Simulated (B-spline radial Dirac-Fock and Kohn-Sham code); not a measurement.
## Cf⁹²⁺: scattering cross sections and density moments

System: californium as Cf⁹²⁺ in the configuration 1s2 2s2 2p2.

Input file task.json (cfg lists n, l and occupation; rrms is the nuclear radius in fm):

```json
{"items": [{
  "Z": 98,
  "q": 92,
  "cfg": [[1, 0, 2], [2, 0, 2], [2, 1, 2]],
  "A": 251,
  "rrms": 5.8435,
  "do": ["scatter"],
  "s": [0.0, 0.05, 0.1, 0.15, 0.2, 0.25, 0.3, 0.35, 0.4, 0.45, 0.5, 0.6, 0.7, 0.8, 0.9, 1.0, 1.1, 1.2, 1.4, 1.6, 1.8, 2.0, 2.5, 3.0, 3.5, 4.0, 5.0, 6.0],
  "pz": [0, 0.1, 0.2, 0.3, 0.4, 0.5, 0.6, 0.8, 1.0, 1.2, 1.4, 1.6, 1.8, 2.0, 2.5, 3.0, 4.0, 5.0, 7.0, 10.0, 15.0, 20.0, 30.0, 40.0, 60.0, 100.0],
  "hv_scatter": [2000, 10000, 17479.3, 30000, 50000, 200000, 500000, 1000000]
}]}
```

Command: `python xray_run.py task.json out`

The computed values come from a radial finite-basis atomic code: Dirac-Fock densities.

```
Sum of ⟨r⟩                          : 0.2174 bohr
Sum of ⟨r²⟩                         : 0.01181 bohr²
Sum of ⟨1/r⟩                        : 407.15 per bohr
Langevin diamagnetic susceptibility : -0.00935 × 10⁻⁶ cm³/mol
Lamb shielding (α²/3)Σ⟨1/r⟩         : 7227 ppm
```

Coherent scattering is the Thomson cross section weighted by f₀², without anomalous dispersion; incoherent scattering is Klein-Nishina weighted by S. The Lamb formula is the non-relativistic shielding expression. Electron correlation is left out. A dash stands where the photon energy is too low for the impulse approximation behind that column.

| hν (keV) | coherent (b) | incoherent (b) | incoherent per electron (b) |
| --- | --- | --- | --- |
| 2 | 23.94 | – | – |
| 10 | 23.72 | – | – |
| 17.4793 | 23.28 | – | – |
| 30 | 22.06 | – | – |
| 50 | 19.32 | – | – |
| 200 | 5.477 | – | – |
| 500 | 1.520 | 1.388 | 0.231 |
| 1000 | 0.4676 | 1.145 | 0.191 |

Incoherent scattering overtakes coherent scattering between 500 and 1000 keV.
